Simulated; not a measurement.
Reaction (atomization): `CO[SiH](N)F` → C• + F• + 6 H• + N• + O• + Si•

Program: an electronic-structure code. Geometries: PBE0-D4/def2-TZVP. ΔE: electronic, gas phase. CCSD(T)/CBS is the MP2 limit (def2-TZVPP, def2-QZVPP) plus CCSD(T) − MP2 in def2-TZVPP, frozen cores. This one scheme is used for every species, atoms too. Functionals use def2-TZVPP. B3LYP here is the variant with VWN-RPA as its local correlation; programs differ in this. Open shells (•) are unrestricted, without spin–orbit coupling. Spin–orbit coupling would lower the free atoms: a little for C, F, O, Si. One conformer a species, not always the lowest.

Problem. What is ΔE at CCSD(T)/CBS? (Estimate.)

Solution. The program gave: +1011.7 kcal/mol.

Problem. What do these levels give: B3LYP-D4, BHLYP-D4, B2PLYP, revPBE, BLYP, r2SCANh, BHLYP, CAM-B3LYP, LC-ωPBE, HF/def2-SVP, MP2/def2-TZVPP, MP2/def2-QZVPP? (Estimate.)

Solution. The program gave: B3LYP-D4 1007.7, BHLYP-D4 977.3, B2PLYP 998.8, revPBE 978.6, BLYP 997.4, r2SCANh 997.8, BHLYP 971.9, CAM-B3LYP 1012.0, LC-ωPBE 1003.6, HF/def2-SVP 717.3, MP2/def2-TZVPP 1000.6, MP2/def2-QZVPP 1019.0 kcal/mol.

Largest T1 diagnostic among the species: 0.012.

From BLYP to BHLYP (50 % exact exchange), in def2-TZVPP and without D4, ΔE moves by −25.5 kcal/mol: exact exchange takes away binding that semilocal exchange gives to molecules. The D4 term adds +7.5 kcal/mol with B3LYP and +3.9 kcal/mol with PBE0; it sums over pairs of atoms, weighted by their polarisabilities, and B3LYP, whose exchange is more repulsive, gets the larger term. Leaving LDA and LC-ωPBE aside and taking each functional with its dispersion term where it has one, the values, not all of them listed here, spread over 42.9 kcal/mol, from BHLYP-D4 to PBE-D4. LDA lies +134.9 kcal/mol from PBE without D4, its usual overbinding.

For atomizations the MP2-based limit and the directly extrapolated one differ by several kJ/mol either way, and by 10 to 25 for some Ge, Se and Sn compounds, so smaller differences from it don't rank the levels.

Wall times of runs on species here (11 atoms): PBE0-D4/def2-TZVPP single point, 1.5 s; PBE-D4/def2-TZVPP single point, 2 s; B3LYP-D4/def2-TZVPP single point, 2.6 s; MP2/def2-QZVPP single point, 16 s; PBE0-D4/def2-TZVP relaxation, 30 s; PBE0-D4/def2-TZVP vibrational analysis, 87 s. They ran on 4 threads (processor not recorded). The program was a development build.
